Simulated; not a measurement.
The actinium ion Ac10+, 79 electrons, occupied as [Xe] 4f14 5d10 6s1.

All-electron calculation, Dirac Kohn-Sham, LB94 model potential, spin-unpolarised, spherical densities, finite nucleus; Fermi nuclear charge, rms radius 5.6697 fm. Program: a radial shooting solver on a logarithmic mesh with Libxc functionals.

Energy parts (hartree):
kinetic: 31055.3332
electron-nucleus: -65657.5102
Hartree: 9299.1774
(The LB94 potential has no energy functional, so no total or exchange-correlation energy is given.)

Orbitals (lengths in bohr, moments of r in powers of bohr):
\begin{tabular}{lrrr}
orbital & occ. & eigenvalue (hartree) & <r> \\ \hline
1s1/2 & 2 & -3940.661 & 0.01432 \\
2s1/2 & 2 & -731.8138 & 0.05936 \\
2p1/2 & 2 & -706.2253 & 0.04821 \\
2p3/2 & 4 & -585.9243 & 0.05804 \\
3s1/2 & 2 & -186.6819 & 0.1544 \\
3p1/2 & 2 & -174.7976 & 0.1452 \\
3p3/2 & 4 & -147.3536 & 0.1629 \\
3d3/2 & 4 & -127.9141 & 0.1407 \\
3d5/2 & 6 & -122.2432 & 0.1460 \\
4s1/2 & 2 & -50.30881 & 0.3377 \\
4p1/2 & 2 & -44.98049 & 0.3364 \\
4p3/2 & 4 & -37.99015 & 0.3722 \\
4d3/2 & 4 & -29.31301 & 0.3705 \\
4d5/2 & 6 & -28.01232 & 0.3814 \\
4f5/2 & 6 & -16.65258 & 0.3742 \\
4f7/2 & 8 & -16.32142 & 0.3797 \\
5s1/2 & 2 & -14.80425 & 0.7095 \\
5p1/2 & 2 & -12.77649 & 0.7406 \\
5p3/2 & 4 & -11.15104 & 0.8200 \\
5d3/2 & 4 & -8.15540 & 0.9214 \\
5d5/2 & 6 & -7.91393 & 0.9474 \\
6s1/2 & 1 & -6.19173 & 1.428 \\
\end{tabular}

The highest occupied level is 6s1/2 at -168.49 eV. The electron density at the nucleus is 4.85e+06 e/bohr^3. The density falls to 0.001 e/bohr^3 at r = 2.48 bohr. Summed over all electrons, <r^2> = 23.18 bohr^2, which gives a Langevin (diamagnetic) susceptibility term of -18.4 x 10^-6 cm^3/mol. For comparison, the ionisation energy in NIST's Atomic Spectra Database is 161 eV (theoretical). In exact Kohn-Sham theory the highest level is minus the ionisation energy, but local and semilocal functionals leave it too shallow, through self-interaction and a potential that decays too fast; potentials with the right tail come closer.

Beside tabulated values, note that spin-unpolarised runs miss the spin-polarisation part of the exchange energy of open shells.

Run time: the calculation behind this took 0.16 s (wall time) on one thread (processor not recorded).
